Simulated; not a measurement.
Geometry optimisation, RHF/6-31G* in the program.

Input:

```yaml
crystal:
  periodic: [false, false, false]
  atoms:
    - { symbol: B, position_ang: [-0.93091, 0.52536, -0.48803] }
    - { symbol: C, position_ang: [0.18746, 1.10738, 0.32671] }
    - { symbol: Si, position_ang: [1.32415, -0.28099, 0.41362] }
    - { symbol: S, position_ang: [-0.33899, -1.28905, -0.87655] }
    - { symbol: H, position_ang: [-1.94371, 0.92776, -0.87745] }
    - { symbol: H, position_ang: [0.30976, 2.09354, 0.75393] }
    - { symbol: H, position_ang: [2.43829, -1.18075, 0.66971] }
    - { symbol: H, position_ang: [-1.04605, -1.90326, 0.07806] }
total_charge: 1
basis:
  gaussian: { orbitals: "6-31G*" }
hamiltonian:
  xc: hf
relax:
  f_tol: 0.02
  max_steps: 40
scf:
  lower_state_search: "off"
```

Command:

```bash
$ dft run input.yaml --threads 1 --pin off --max-ram 2048MiB --backend cpu --events-out ev --progress --plain --runs-dir out
```

Task: Where does it end, and by what steps?

Result: The run converged. Limits of this set-up: the dipole of an ion depends on the origin. After 10 steps the energy has fallen by 0.474 eV; H7 moved furthest, 0.36 Å.

```json
{"step": "0", "energy less start (eV)": "0.0000", "largest force component (eV/Å)": "3.135", "accepted": "yes"}
{"step": "1", "energy less start (eV)": "-0.3284", "largest force component (eV/Å)": "1.355", "accepted": "yes"}
{"step": "2", "energy less start (eV)": "-0.3833", "largest force component (eV/Å)": "1.084", "accepted": "yes"}
{"step": "3", "energy less start (eV)": "-0.3678", "largest force component (eV/Å)": "0.812", "accepted": "no"}
{"step": "4", "energy less start (eV)": "-0.4611", "largest force component (eV/Å)": "0.172", "accepted": "yes"}
{"step": "5", "energy less start (eV)": "-0.4642", "largest force component (eV/Å)": "0.276", "accepted": "yes"}
{"step": "6", "energy less start (eV)": "-0.4708", "largest force component (eV/Å)": "0.075", "accepted": "yes"}
{"step": "7", "energy less start (eV)": "-0.4710", "largest force component (eV/Å)": "0.130", "accepted": "yes"}
{"step": "8", "energy less start (eV)": "-0.4726", "largest force component (eV/Å)": "0.066", "accepted": "yes"}
{"step": "9", "energy less start (eV)": "-0.4738", "largest force component (eV/Å)": "0.044", "accepted": "yes"}
{"step": "10", "energy less start (eV)": "-0.4740", "largest force component (eV/Å)": "0.009", "accepted": "yes"}
```

```xyz
8
Properties=species:S:1:pos:R:3
B -0.910 0.584 -0.383
C 0.334 1.161 0.205
Si 1.161 -0.322 0.338
S -0.317 -1.277 -0.956
H -2.035 0.866 -0.560
H 0.498 2.157 0.564
H 2.254 -1.059 0.953
H -0.985 -2.110 -0.161
```

Run time: 16 s on 1 thread of Arm Neoverse V2, with other jobs on the host, peak memory 0.13 GiB.
